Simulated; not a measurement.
Reactions of C₂H₆MgOS, SMILES `C[O][Mg][S]C`.

Gas-phase electronic energies from the program, PBE0-D4/def2-TZVP geometries. CBS: MP2 limit from def2 TZ/QZ plus the TZ coupled-cluster correction, frozen cores. This one scheme is used for every species. DFT in def2-TZVPP. Open shells (•) are unrestricted, without spin–orbit coupling. For Br, Ge, Mg, Ti outer-core shells are correlated without core-valence functions, which leaves a few kJ/mol of doubt a bond. Scalar relativity is left out up to krypton. Each species was taken in one conformer, which may not be the lowest.

```json
{"reaction": "`C[O][Mg][S]C` → `C[S][Mg]`• + `C[O]`•", "CCSD(T)/CBS(def2) (kJ/mol)": "433"}
{"reaction": "`C[O][Mg][S]C` + `CC[SiH](F)[SiH3]` → `C[CH2][Mg][O]C` + `CS[SiH](F)[SiH3]`", "CCSD(T)/CBS(def2) (kJ/mol)": "?"}
{"reaction": "`C[O][Mg][S]C` + `C[O][GeH]([OH])[OH]` → `C[S][Mg][OH]` + `C[O][GeH]([OH])[O]C`", "CCSD(T)/CBS(def2) (kJ/mol)": "-2"}
{"reaction": "`C[O][Mg][S]C` + `C[O][Ti]([OH])([O]C)[O]C` → `C[O][Ti]([O]C)([O]C)[O]C` + `C[S][Mg][OH]`", "CCSD(T)/CBS(def2) (kJ/mol)": "-12"}
{"reaction": "`C[O][Mg][S]C` + `O[SiH3]` → `C[S][Mg][O][SiH3]` + CH₃OH", "CCSD(T)/CBS(def2) (kJ/mol)": "?"}
{"reaction": "`C[O][Mg][S]C` + `C[SiH](N)Cl` → `C[S][Mg][Cl]` + `CO[SiH](C)N`", "CCSD(T)/CBS(def2) (kJ/mol)": "-72"}
{"reaction": "`C[O][Mg][S]C` + `N[Si](F)(F)Cl` → `CN[Si](F)(F)Cl` + `C[O][Mg][SH]`", "CCSD(T)/CBS(def2) (kJ/mol)": "6"}
{"reaction": "`C[O][Mg][S]C` + H–F → `C[O][Mg][F]` + CH₃SH", "CCSD(T)/CBS(def2) (kJ/mol)": "-61"}
{"reaction": "`C[O][Mg][S]C` + `C1=CCCCC1` → `C[S][MgH]` + `COC1=CCCCC1`", "CCSD(T)/CBS(def2) (kJ/mol)": "160"}
{"reaction": "`C[O][Mg][S]C` + HBr → `C[S][Mg][Br]` + CH₃OH", "CCSD(T)/CBS(def2) (kJ/mol)": "?"}
```

Problem. Fill in the missing values. (Estimate.)

Solution. The program gave: `C[O][Mg][S]C` + `CC[SiH](F)[SiH3]` → `C[CH2][Mg][O]C` + `CS[SiH](F)[SiH3]`: +70.8 kJ/mol; `C[O][Mg][S]C` + `O[SiH3]` → `C[S][Mg][O][SiH3]` + CH₃OH: -39.9 kJ/mol; `C[O][Mg][S]C` + HBr → `C[S][Mg][Br]` + CH₃OH: -89.7 kJ/mol.

Largest T1 diagnostic: 0.022, for `C[O][Ti]([OH])([O]C)[O]C`.

Wall times of runs on species here (2 to 21 atoms): PBE0-D4/def2-TZVPP single point (28 runs), 0.15 to 14 s each on 2 to 5 threads, plus one NVIDIA H100 GPU for 5 of the runs; PBE0-D4/def2-TZVP vibrational analysis (22 runs), 1.2 s to 4.4 min each on 2 to 4 threads, plus one NVIDIA H100 GPU for 3 of the runs. They ran on various AMD EPYC, Arm Neoverse and Intel Xeon processors (where recorded). Some hosts and some GPUs were shared, so the times are rough. The program was a development build.
